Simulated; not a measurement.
Pa4+, 87 electrons, occupied as [Hg] 5f1 6p4 7p2 (not the ground configuration).

Method: Dirac Kohn-Sham, OLYP, spin-unpolarised, spherical densities, finite nucleus; open shells fill j = l - 1/2 first; Fermi nuclear charge, rms radius 5.6995 fm; computed with a radial shooting solver on a logarithmic mesh with Libxc functionals.

Energy parts (eV):
part                       energy
total                  -742611.99
kinetic                 903003.26
electron-nucleus      -1906289.83
Hartree                 273632.63
exchange-correlation    -12958.05

Orbitals (lengths in bohr, moments of r in powers of bohr; <r^-3> diverges for s and p1/2; r(90%) holds 90 % of the orbital's charge):
[
 {"orbital": "1s1/2", "occ.": "2", "eigenvalue (eV)": "-112668.5", "<r>": "0.01388", "r(90%)": "0.0257", "<r^-3>": "-"},
 {"orbital": "2s1/2", "occ.": "2", "eigenvalue (eV)": "-21006.11", "<r>": "0.05751", "r(90%)": "0.0909", "<r^-3>": "-"},
 {"orbital": "2p1/2", "occ.": "2", "eigenvalue (eV)": "-20270.41", "<r>": "0.04661", "r(90%)": "0.0788", "<r^-3>": "-"},
 {"orbital": "2p3/2", "occ.": "4", "eigenvalue (eV)": "-16646.43", "<r>": "0.05669", "r(90%)": "0.0922", "<r^-3>": "33950"},
 {"orbital": "3s1/2", "occ.": "2", "eigenvalue (eV)": "-5321.056", "<r>": "0.1496", "r(90%)": "0.221", "<r^-3>": "-"},
 {"orbital": "3p1/2", "occ.": "2", "eigenvalue (eV)": "-4982.361", "<r>": "0.1406", "r(90%)": "0.213", "<r^-3>": "-"},
 {"orbital": "3p3/2", "occ.": "4", "eigenvalue (eV)": "-4149.611", "<r>": "0.1588", "r(90%)": "0.238", "<r^-3>": "8382"},
 {"orbital": "3d3/2", "occ.": "4", "eigenvalue (eV)": "-3604.243", "<r>": "0.1370", "r(90%)": "0.213", "<r^-3>": "1491"},
 {"orbital": "3d5/2", "occ.": "6", "eigenvalue (eV)": "-3434.048", "<r>": "0.1423", "r(90%)": "0.220", "<r^-3>": "1155"},
 {"orbital": "4s1/2", "occ.": "2", "eigenvalue (eV)": "-1382.416", "<r>": "0.3257", "r(90%)": "0.467", "<r^-3>": "-"},
 {"orbital": "4p1/2", "occ.": "2", "eigenvalue (eV)": "-1229.534", "<r>": "0.3241", "r(90%)": "0.470", "<r^-3>": "-"},
 {"orbital": "4p3/2", "occ.": "4", "eigenvalue (eV)": "-1013.380", "<r>": "0.3604", "r(90%)": "0.521", "<r^-3>": "2198"},
 {"orbital": "4d3/2", "occ.": "4", "eigenvalue (eV)": "-767.3284", "<r>": "0.3575", "r(90%)": "0.530", "<r^-3>": "365.9"},
 {"orbital": "4d5/2", "occ.": "6", "eigenvalue (eV)": "-727.3824", "<r>": "0.3685", "r(90%)": "0.545", "<r^-3>": "275.8"},
 {"orbital": "4f5/2", "occ.": "6", "eigenvalue (eV)": "-403.9842", "<r>": "0.3590", "r(90%)": "0.558", "<r^-3>": "67.53"},
 {"orbital": "4f7/2", "occ.": "8", "eigenvalue (eV)": "-393.6663", "<r>": "0.3645", "r(90%)": "0.566", "<r^-3>": "63.29"},
 {"orbital": "5s1/2", "occ.": "2", "eigenvalue (eV)": "-342.1937", "<r>": "0.6818", "r(90%)": "0.963", "<r^-3>": "-"},
 {"orbital": "5p1/2", "occ.": "2", "eigenvalue (eV)": "-283.1684", "<r>": "0.7100", "r(90%)": "1.01", "<r^-3>": "-"},
 {"orbital": "5p3/2", "occ.": "4", "eigenvalue (eV)": "-232.5695", "<r>": "0.7883", "r(90%)": "1.12", "<r^-3>": "513.0"},
 {"orbital": "5d3/2", "occ.": "4", "eigenvalue (eV)": "-145.5879", "<r>": "0.8839", "r(90%)": "1.29", "<r^-3>": "70.37"},
 {"orbital": "5d5/2", "occ.": "6", "eigenvalue (eV)": "-138.0315", "<r>": "0.9111", "r(90%)": "1.32", "<r^-3>": "52.44"},
 {"orbital": "5f5/2", "occ.": "1", "eigenvalue (eV)": "-47.5839", "<r>": "1.303", "r(90%)": "2.01", "<r^-3>": "6.485"},
 {"orbital": "5f7/2", "occ.": "0", "eigenvalue (eV)": "-46.6376", "<r>": "1.324", "r(90%)": "2.04", "<r^-3>": "6.015"},
 {"orbital": "6s1/2", "occ.": "2", "eigenvalue (eV)": "-89.8917", "<r>": "1.451", "r(90%)": "2.04", "<r^-3>": "-"},
 {"orbital": "6p1/2", "occ.": "2", "eigenvalue (eV)": "-71.5997", "<r>": "1.585", "r(90%)": "2.24", "<r^-3>": "-"},
 {"orbital": "6p3/2", "occ.": "2", "eigenvalue (eV)": "-61.5230", "<r>": "1.758", "r(90%)": "2.49", "<r^-3>": "102.2"},
 {"orbital": "7p1/2", "occ.": "2", "eigenvalue (eV)": "-28.1716", "<r>": "3.322", "r(90%)": "4.62", "<r^-3>": "-"},
 {"orbital": "7p3/2", "occ.": "0", "eigenvalue (eV)": "-25.7457", "<r>": "3.592", "r(90%)": "5.00", "<r^-3>": "25.62"}
]

The highest occupied level is 7p1/2 at -28.172 eV. The configuration is held as typed, so some empty levels lie below it. The density falls to 0.001 e/bohr^3 at r = 4.68 bohr. Summed over all electrons, <r^2> = 62.93 bohr^2, which gives a Langevin (diamagnetic) susceptibility term of -49.8 x 10^-6 cm^3/mol.

The calculation behind this took 0.16 s (wall time) on one thread (processor not recorded).
